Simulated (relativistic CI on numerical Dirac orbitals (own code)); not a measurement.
**Hyperfine structure of Pa88+, mass number 231**

Computed by Dirac-Coulomb-Breit CI, orbitals from a KLI potential per configuration, model QED, unscaled Slater integrals (own radial code, finite nucleus).

Configuration list (outside the closed core 1s2): 2s, 2p, 3s, 3p, 3d, 4s, 4p, 4d, 4f, 5s, 5p, 5d, 5f, 5g. Levels of other configurations are missing.

Nuclear spin I = 3/2, μ = 1.99 μN, Q = -1.72 b (tables of Stone and Pyykkö). The electronic factors are computed for point nuclear moments, without core polarisation or the Bohr-Weisskopf and QED corrections.

| Level | E (Ry) | A (GHz) | B (GHz) |
| --- | --- | --- | --- |
| 2s ²S1/2 | 0.00 | 93790 |  |
| 2p ²P°1/2 | 20.57 | 31820 |  |
| 2p ²P°3/2 | 311.98 | 2295 | -6180 |
| 3s ²S1/2 | 1343.49 | 27920 |  |
| 3p ²P°1/2 | 1348.83 | 10030 |  |
| 3p ²P°3/2 | 1435.95 | 730.2 | -2040 |
| 3d ²D3/2 | 1436.76 | 422.7 | -405 |
| 3d ²D5/2 | 1459.06 | 159.5 | -440 |

Levels with J = 0, under 50 % of one LS term, or S terms without an open s electron are left out. Small factors come from cancelling terms and can be off by tens of per cent or more.

At this charge energies of transitions that change n are usually good to better than 1 %, and those within a shell (Δn = 0) to a few per cent.

(1) Give the hyperfine levels of 2s ²S1/2 relative to its centre of gravity.

## Answers

(1) With K = F(F + 1) − I(I + 1) − J(J + 1), E = AK/2: F = 1: -117200, F = 2: 70340 GHz.

Run time: the calculation behind this took 0.65 s (wall time) on one thread (processor not recorded).
